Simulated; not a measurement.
All-electron atom: the francium ion Fr3+ in [Hg] 6p4. Method: Dirac Kohn-Sham, BLYP, spin-unpolarised, spherical densities, finite nucleus; open shells are shared between the two j in proportion to 2j + 1; Fermi nuclear charge, rms radius 5.6951 fm; computed with a radial shooting solver on a logarithmic mesh with Libxc functionals.

X-ray form factor f0, the Fourier transform of the density (f0(0) = 84):

| sin(theta)/lambda (1/angstrom) | f0 (electrons) |
|---|---|
| 0.05 | 83.096 |
| 0.1 | 80.601 |
| 0.15 | 77.050 |
| 0.2 | 73.033 |
| 0.25 | 68.989 |
| 0.3 | 65.148 |
| 0.4 | 58.284 |
| 0.5 | 52.380 |
| 0.6 | 47.269 |
| 0.8 | 39.084 |
| 1 | 32.894 |
| 1.25 | 26.825 |
| 1.5 | 22.138 |
| 2 | 16.397 |

The calculation behind this took 0.14 s on one thread (processor not recorded).
